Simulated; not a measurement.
Molecular dynamics of BClH6N2

Input file:

```yaml
crystal:
  periodic: [false, false, false]
  atoms:
    - { symbol: B, position_ang: [-0.032565, 0.229922, -0.116327] }
    - { symbol: H, position_ang: [0.131457, -0.169543, 1.253327] }
    - { symbol: "N", position_ang: [1.245037, 0.019522, -0.694341] }
    - { symbol: H, position_ang: [1.376397, 0.169135, -1.693297] }
    - { symbol: H, position_ang: [2.109055, 0.101675, -0.164378] }
    - { symbol: "N", position_ang: [-1.289316, -0.104004, -0.680491] }
    - { symbol: H, position_ang: [-2.15608, 0.359215, -0.424426] }
    - { symbol: H, position_ang: [-1.378066, -0.817848, -1.399042] }
    - { symbol: Cl, position_ang: [-0.391337, 2.384723, 0.785378] }
    - { symbol: H, position_ang: [-0.000381, 0.728205, 1.3033] }
basis:
  gaussian: { orbitals: def2-SVPD }
hamiltonian:
  xc: blyp
  dispersion: d4
md:
  timestep: 0.5
  n_steps: 200
  ensemble: nve
  temperature: 300.0
  initial_velocities: maxwell_boltzmann
  seed: 8341
```

Launched with:

```bash
$ dft run input.yaml --threads 4 --pin off --max-ram 5120MiB --backend cpu --events-out ev --progress --plain --runs-dir out
```

It starts at the highest image of a converged band. Of that band: The profile has 2 maxima (images 3, 5) with wells between them (image 4): this band takes more than one step, which may be the mechanism or a detour left from its start path. A structure lower than the first end lies on the path between it and the top, so the climb from that side starts below the end, which may itself be a saddle point or a shallow side well. Neighbouring images differ by up to 1.9 eV, so the band resolves the path poorly. A vibrational analysis at the climbing image gives one clearly imaginary mode, 712i cm⁻¹: a first-order saddle point.

Output, in part (step lines, the closing report, with atoms numbered from 0):

```
md step     0: t =     0.00 fs  T =   300.0 K  F+E_penalty+E_count = -16270.43379027 eV  E_kin = 0.310224 eV  conserved = -16270.12356627 eV  (30 SCF iters)
[... lines left out ...]
Total energy: -16271.56313057 eV, -597.9689157870 hartree
Atom 0 at    -0.133553     0.506926    -0.330069 Å, force    -2.003292     2.823956     0.708881 eV/Å
Atom 1 at     1.219134    -3.636630     4.965186 Å, force     0.000950    -0.030810     0.142066 eV/Å
Atom 2 at     1.181034     0.291717    -0.649475 Å, force     1.594056    -2.023172    -0.258176 eV/Å
Atom 3 at     1.687020    -0.625753    -0.800388 Å, force    -0.882466     1.316281     0.072858 eV/Å
Atom 4 at     1.766146     1.047553    -0.339229 Å, force     0.794377     0.311526     0.092621 eV/Å
Atom 5 at    -1.383528     0.045314    -0.757856 Å, force     0.441419    -0.901724    -0.215026 eV/Å
Atom 6 at    -2.279255     0.179593    -0.311963 Å, force    -0.110430     0.365779     0.253315 eV/Å
Atom 7 at    -1.421746    -0.645887    -1.499566 Å, force    -0.061636    -0.296643    -0.143825 eV/Å
Atom 8 at    -0.358177     2.357121     0.611609 Å, force     0.228106    -1.596307    -0.510494 eV/Å
Atom 9 at     1.226443    -3.805224     5.716478 Å, force    -0.001085     0.031113    -0.142219 eV/Å
Dipole moment:     0.120755    -0.834019    -0.356367 e Å
```

The steps, from the saved trajectory:

```csv
time (fs),T (K),potential energy less start (eV),conserved less start (meV/atom)
0,300,0.000,0.00
3,153,0.155,0.28
6,105,0.204,0.25
9,212,0.092,0.06
12,140,0.169,0.33
15,152,0.155,0.17
18,166,0.140,0.14
21,193,0.114,0.35
24,376,-0.078,0.09
27,424,-0.125,0.23
30,613,-0.320,0.29
33,981,-0.704,0.03
36,1131,-0.856,0.26
39,1343,-1.077,0.19
42,1555,-1.297,0.05
45,1546,-1.285,0.28
48,1593,-1.336,0.11
51,1501,-1.240,0.16
54,1361,-1.094,0.30
57,1405,-1.142,0.07
60,1312,-1.044,0.25
63,1302,-1.033,0.24
66,1435,-1.173,0.10
69,1465,-1.202,0.27
72,1471,-1.210,0.17
75,1432,-1.169,0.14
78,1334,-1.067,0.28
81,1365,-1.101,0.08
84,1241,-0.971,0.19
87,1131,-0.857,0.19
90,1002,-0.724,0.12
93,885,-0.602,0.29
96,1083,-0.808,0.15
99,1307,-1.040,0.13
```

All steps were run. The conserved energy stayed within 0.37 meV per atom of its start (net change 0.078 meV per atom), so the integration is sound. The kinetic energy rose, since the run started high on the potential surface and went downhill. It ends in pieces (BClH4N2 + H2), so much of that is their flight and rotation, not heat. A run of 0.1 ps of so small a system gives no equilibrium averages. The orbitals stay closed-shell, which can raise the energy where a bond breaks towards radicals; this wasn't checked here.

Between its relaxed ends the band would form B1–Cl9, H2–H10 and break B1–H2, Cl9–H10. These pairs go: B1–Cl9 2.36 → 2.09 Å, H2–H10 0.91 → 0.77 Å, B1–H2 1.44 → 6.86 Å, Cl9–H10 1.78 → 8.16 Å. In the last frame they stand as after the step (other bonds may differ from the relaxed reactants and products). It ends as BClH4N2 + H2. Pairs count as bonded within 1.25 times the sum of covalent radii (0.12 Å more for H–H).

Last frame:

```xyz
10
Properties=species:S:1:pos:R:3
B -0.134 0.507 -0.330
H 1.219 -3.637 4.965
N 1.181 0.292 -0.649
H 1.687 -0.626 -0.800
H 1.766 1.048 -0.339
N -1.383 0.045 -0.758
H -2.279 0.180 -0.312
H -1.422 -0.646 -1.500
Cl -0.358 2.357 0.612
H 1.226 -3.805 5.716
```

Time of the run: 3.6 min on 4 threads of Arm Neoverse V2, with other jobs on the host, peak memory 0.17 GiB.
